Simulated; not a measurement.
Problem. Species: Og I. Configuration: [Rn] 5f14 6d8 7s2 7p6 7d2 (a chosen configuration; the ground configuration is not known). Calculated with a radial shooting solver on a logarithmic mesh with Libxc functionals: Dirac Kohn-Sham, RPBE, spin-unpolarised, spherical densities, finite nucleus; open shells fill j = l - 1/2 first; Fermi nuclear charge, rms radius 6.14 fm (estimated from 0.836 A^(1/3) + 0.57 fm). Some entries of the table are withheld. Estimate them.

orbital,occ.,eigenvalue (hartree),<1/r> (bohr^-1),r(max) (bohr)
1s1/2,2,-8142.761,214.9,0.004507
2s1/2,2,-1701.155,58.90,0.03105
2p1/2,2,-1668.593,60.82,0.01922
2p3/2,4,-1125.666,30.64,0.03246
3s1/2,2,-462.4130,20.23,0.09047
3p1/2,2,-444.2667,20.58,0.08144
3p3/2,4,-311.7459,12.58,0.1069
3d3/2,4,-281.1521,12.47,0.08035
3d5/2,6,-260.2172,11.44,0.08634
4s1/2,2,-136.5348,8.507,0.2010
4p1/2,2,(1),8.520,0.1945
4p3/2,4,(2),5.822,0.2405
4d3/2,4,-73.61069,(3),0.2265
4d5/2,6,-67.81012,(4),0.2377
4f5/2,6,-48.11837,5.076,0.1928
4f7/2,8,-46.38243,4.938,0.1975
5s1/2,2,-38.14038,3.933,(5)
5p1/2,2,-33.73185,3.859,0.3989
5p3/2,4,-22.29637,2.818,0.4831
5d3/2,4,(6),2.623,0.4949
5d5/2,6,(7),2.469,0.5172
6s1/2,2,-8.59556,1.806,0.7701
6p1/2,2,-6.85543,(8),0.7976
5f5/2,6,-6.36751,2.141,0.5414
5f7/2,8,-6.00687,2.085,0.5528
6p3/2,4,-4.08539,(9),0.9794
6d3/2,4,-1.93132,1.065,1.107
6d5/2,4,-1.65839,0.9981,1.165
7s1/2,2,-1.36308,0.7709,1.589
7p1/2,2,-0.86309,0.6801,(10)
7p3/2,4,-0.42097,0.4937,(11)
7d3/2,2,-0.04081,0.2610,3.505
7d5/2,0,-0.02961,0.2267,3.943

Solution. 
(1) 4p1/2 eigenvalue (hartree): -127.1233
(2) 4p3/2 eigenvalue (hartree): -88.68650
(3) 4d3/2 <1/r> (bohr^-1): 5.654
(4) 4d5/2 <1/r> (bohr^-1): 5.282
(5) 5s1/2 r(max) (bohr): 0.3980
(6) 5d3/2 eigenvalue (hartree): -15.76214
(7) 5d5/2 eigenvalue (hartree): -14.21408
(8) 6p1/2 <1/r> (bohr^-1): 1.709
(9) 6p3/2 <1/r> (bohr^-1): 1.275
(10) 7p1/2 r(max) (bohr): 1.741
(11) 7p3/2 r(max) (bohr): 2.251

Run time: the calculation behind this took 0.26 s of wall time on one thread (processor not recorded).
